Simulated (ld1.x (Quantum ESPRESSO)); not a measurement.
# Ba: RRKJ pseudisation with PBE, scalar-relativistic reference atom.

barium (Ba), norm-conserving RRKJ (Kleinman–Bylander form), made with ld1.x (Quantum ESPRESSO) 7.5 (PBE, scalar-relativistic). Core [Kr] 4d10, reference 5s2 5p6 5d0 6s2 6p0. Waves: 5s (bound): rc 2.20 bohr; 5p (bound): rc 2.70 bohr; 5d (bound, empty): rc 2.85 bohr. Local part: the d channel. Core correction: a·sin(br)/r model core, default radius (core density twice the valence density). rho0 = 0.02.

Occupied shells without a wave of their own: 6s. They enter only through the test configuration that unscreens the potential, and ld1.x also counts them in the model core charge.

Task: Is a potential produced?

Result: No. ld1.x (Quantum ESPRESSO) 7.5 stopped with "run_pseudo: Errors in PS-KS equation": the pseudo-atom solver did not find the valence states with the expected number of nodes, which is the usual sign of a ghost state. Before that it printed "Warning: n=2, l=0 expected 1 nodes, found 2".

Run time: the calculation behind this lasted 0.3 s of wall time on one thread (processor not recorded).
